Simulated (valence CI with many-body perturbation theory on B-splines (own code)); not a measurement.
**E1 transitions of Sg²⁺**

Method: relativistic CI+MBPT: four valence electrons over a frozen Dirac-Fock core [Rn] 5f14, a basis of 7 s, 7 p, 8 d, 6 f, 4 g, 1 h functions for each j, with the one-electron correlation potential Σ1, the two-electron term Σ2, the three-electron term Σ3, Breit, model QED; selected CI, second order for the rest, scaled by the run's own slope (own B-spline code, finite nucleus).

No measured spectrum was set against this ion. As an estimate, terms of the open shell hold to 2 to 4 % of their energy, and close levels can change places; different configurations can be misplaced against each other by 1,000 to 8,000 cm⁻¹. Among the levels kept, up to 410 cm⁻¹ of a level comes from second order outside the variational space, and about a tenth of that is noise between levels of different J, which matters for small intervals.

Lines 101 to 150 of 564 in falling wavelength, among levels below 99276 cm⁻¹, chosen from the strongest by gf and those to the six lowest levels. Wavelengths and rates use the calculated energies, so an error of 2000 cm⁻¹ moves a line at 1885 Å by 3.8 % and its rate by three times that or more. Electric multipoles are in the length gauge, E1 and E2 with the static RPA response of the core. Weak lines are less certain than strong ones. Lines between different terms over intervals too small for the method are left out, as are lines whose strength nearly cancels. Where a level lies close to another of its J and parity, the split of strength between their lines is uncertain. The highest levels of a list are the least certain.

Levels are named by their leading jj configuration (3d3/2^4 stands for four electrons in 3d with j = 3/2), which in mixed levels can hold well under half, so a name can repeat and another be missing. Letters in brackets count levels of one name in rising energy.

```tsv
λ vac (Å)	Upper	Lower	A (s⁻¹)	S (a.u.) with core polarisation	S without
1885	(6d3/2 6d5/2 7s 7p1/2) J=3 [a]	(6d3/2^3 7s) J=2	1.39e+07	3.23e-01	4.18e-01
1885	(6d3/2 6d5/2^2 7p1/2) J=2 [d]	(6d5/2^2 7s^2) J=2	5.50e+07	9.09e-01	1.16e+00
1885	(6d5/2^2 7s 7p1/2) J=2	(6d3/2^2 6d5/2^2) J=2 [b]	6.61e+07	1.09e+00	1.44e+00
1883	(6d3/2^2 7s 7p1/2) J=2 [c]	(6d3/2^2 7s^2) J=2	8.16e+07	1.34e+00	1.79e+00
1882	(6d3/2^2 6d5/2 7p1/2) J=2 [c]	(6d3/2 6d5/2^2 7s) J=1 [c]	8.58e+07	1.41e+00	1.80e+00
1881	(6d3/2 6d5/2 7s 7p1/2) J=1 [a]	(6d3/2^2 6d5/2 7s) J=1 [a]	3.34e+07	3.29e-01	4.47e-01
1881	(6d3/2 6d5/2^2 7p1/2) J=2 [e]	(6d3/2 6d5/2^2 7s) J=3 [f]	7.88e+07	1.29e+00	1.65e+00
1881	(6d3/2 6d5/2^2 7p1/2) J=3 [b]	(6d3/2 6d5/2^2 7s) J=3 [b]	8.34e+07	1.92e+00	2.51e+00
1876	(6d3/2 6d5/2^2 7p1/2) J=3 [d]	(6d3/2 6d5/2^2 7s) J=3 [e]	5.82e+07	1.33e+00	1.73e+00
1875	(6d3/2^2 6d5/2 7p1/2) J=5 [b]	(6d3/2^2 6d5/2 7s) J=5	2.33e+08	8.35e+00	1.09e+01
1875	(6d3/2 6d5/2 7s 7p3/2) J=3 [h]	(6d3/2^2 6d5/2^2) J=3 [b]	9.25e+07	2.10e+00	2.62e+00
1873	(6d5/2^2 7s 7p1/2) J=4 [a]	(6d3/2^2 6d5/2 7s) J=4 [a]	1.81e+08	5.28e+00	6.94e+00
1873	(6d3/2 6d5/2^2 7p1/2) J=4 [a]	(6d3/2^2 6d5/2 7s) J=3 [b]	6.37e+07	1.86e+00	2.37e+00
1871	(6d3/2^2 6d5/2 7p3/2) J=4 [a]	(6d3/2^2 6d5/2^2) J=5	6.40e+07	1.86e+00	2.25e+00
1870	(6d3/2^2 6d5/2 7p1/2) J=3 [c]	(6d3/2^3 6d5/2) J=4	1.68e+08	3.80e+00	4.79e+00
1870	(6d3/2 6d5/2 7s 7p3/2) J=4 [c]	(6d3/2 6d5/2^2 7s) J=5 [c]	7.95e+07	2.31e+00	3.01e+00
1867	(6d3/2^3 7p3/2) J=3	(6d3/2^2 6d5/2^2) J=3 [a]	4.35e+07	9.78e-01	1.22e+00
1867	(6d3/2 6d5/2 7s 7p3/2) J=4 [a]	(6d3/2^2 6d5/2^2) J=4 [a]	5.71e+07	1.65e+00	2.08e+00
1864	(6d3/2 6d5/2^2 7p1/2) J=2 [a]	(6d3/2^2 6d5/2^2) J=3 [a]	5.67e+07	9.06e-01	1.20e+00
1864	(6d3/2^2 6d5/2 7p1/2) J=3 [b]	(6d3/2^2 6d5/2^2) J=3 [a]	1.03e+08	2.30e+00	2.89e+00
1864	(6d3/2^2 6d5/2 7p3/2) J=4 [d]	(6d3/2 6d5/2^2 7s) J=5 [b]	5.88e+07	1.69e+00	2.03e+00
1863	(6d3/2 6d5/2^2 7p1/2) J=5 [b]	(6d3/2^2 6d5/2^2) J=5	4.90e+07	1.72e+00	2.27e+00
1862	(6d3/2^2 6d5/2 7p3/2) J=4 [b]	(6d3/2^2 6d5/2^2) J=4 [b]	1.25e+08	3.59e+00	4.27e+00
1858	(6d3/2^2 6d5/2 7p1/2) J=1 [b]	(6d3/2 6d5/2^2 7s) J=1 [a]	1.27e+08	1.21e+00	1.53e+00
1858	(6d3/2 6d5/2^2 7p1/2) J=2 [c]	(6d3/2 6d5/2^2 7s) J=1 [b]	8.92e+07	1.41e+00	1.85e+00
1856	(6d3/2^3 7p1/2) J=2	(6d3/2^3 7s) J=1	8.59e+07	1.36e+00	1.73e+00
1854	(6d3/2 6d5/2^2 7p1/2) J=2 [b]	(6d3/2 6d5/2^2 7s) J=2 [a]	1.19e+08	1.87e+00	2.40e+00
1852	(6d5/2^2 7s 7p1/2) J=5	(6d3/2 6d5/2^2 7s) J=5 [a]	7.99e+07	2.75e+00	3.78e+00
1851	(6d3/2 6d5/2 7s 7p1/2) J=2 [c]	(6d3/2^2 6d5/2 7s) J=2 [b]	8.03e+07	1.26e+00	1.65e+00
1850	(6d3/2 6d5/2^2 7p1/2) J=4 [d]	(6d3/2 6d5/2^2 7s) J=4 [c]	1.60e+08	4.49e+00	5.95e+00
1848	(6d3/2 6d5/2^2 7p3/2) J=1	(6d3/2^2 6d5/2^2) J=1	1.45e+08	1.36e+00	1.64e+00
1847	(6d5/2^2 7s 7p1/2) J=4 [b]	(6d3/2 6d5/2^2 7s) J=4 [a]	6.55e+07	1.83e+00	2.49e+00
1840	(6d3/2^2 7s 7p1/2) J=1 [b]	(6d3/2^3 7s) J=1	1.87e+08	1.73e+00	2.24e+00
1837	(6d3/2 6d5/2^2 7p1/2) J=2 [d]	(6d3/2 6d5/2^2 7s) J=1 [b]	6.52e+07	9.96e-01	1.25e+00
1835	(6d3/2 6d5/2^2 7p1/2) J=4 [d]	(6d3/2 6d5/2^2 7s) J=3 [f]	1.23e+08	3.38e+00	4.33e+00
1834	(6d3/2 6d5/2^2 7p1/2) J=4 [b]	(6d3/2^2 6d5/2 7s) J=4 [b]	4.48e+07	1.23e+00	1.55e+00
1833	(6d3/2 6d5/2 7s 7p1/2) J=3 [d]	(6d3/2 6d5/2 7s^2) J=3	7.60e+07	1.62e+00	2.18e+00
1832	(6d3/2 6d5/2 7s 7p3/2) J=3 [h]	(6d3/2 6d5/2^3) J=4 [a]	7.73e+07	1.64e+00	2.07e+00
1831	(6d3/2 6d5/2 7s 7p3/2) J=3 [c]	(6d5/2^3 7s) J=4 [a]	6.85e+07	1.45e+00	1.83e+00
1830	(6d5/2^2 7s 7p1/2) J=4 [c]	(6d3/2^2 6d5/2^2) J=5	4.76e+07	1.30e+00	1.72e+00
1830	(6d3/2^2 6d5/2 7p3/2) J=5 [b]	(6d3/2^2 6d5/2^2) J=6	1.11e+08	3.68e+00	4.31e+00
1828	(6d3/2^2 7s 7p3/2) J=3 [b]	(6d3/2^3 6d5/2) J=4	4.53e+07	9.56e-01	1.17e+00
1828	(6d3/2 6d5/2 7s 7p3/2) J=3 [e]	(6d3/2^2 6d5/2^2) J=4 [b]	8.52e+07	1.80e+00	2.27e+00
1826	(6d3/2 6d5/2 7s 7p1/2) J=3 [b]	(6d3/2^2 6d5/2 7s) J=3 [a]	1.20e+08	2.53e+00	3.29e+00
1825	(6d3/2^2 6d5/2 7p1/2) J=2 [a]	(6d3/2^3 7s) J=1	6.63e+07	9.95e-01	1.28e+00
1824	(6d3/2^2 6d5/2 7p1/2) J=4	(6d3/2^2 6d5/2 7s) J=3 [a]	5.33e+07	1.44e+00	1.85e+00
1822	(6d3/2 6d5/2^2 7p1/2) J=5 [b]	(6d3/2 6d5/2^2 7s) J=6	7.98e+07	2.62e+00	3.45e+00
1821	(6d3/2 6d5/2 7s 7p1/2) J=3 [c]	(6d3/2^2 6d5/2 7s) J=4 [a]	7.94e+07	1.66e+00	2.22e+00
1815	(6d3/2^2 7s 7p1/2) J=0	(6d3/2^3 7s) J=1	1.64e+08	4.83e-01	6.48e-01
1813	(6d3/2 6d5/2^2 7p1/2) J=4 [d]	(6d3/2 6d5/2^2 7s) J=5 [b]	2.32e+08	6.14e+00	8.01e+00
```

Time and hardware: the calculation behind this needed 5.1 min (wall time) on one thread of Intel Xeon at 2.3 GHz. The host was shared with other jobs, which can slow a run.
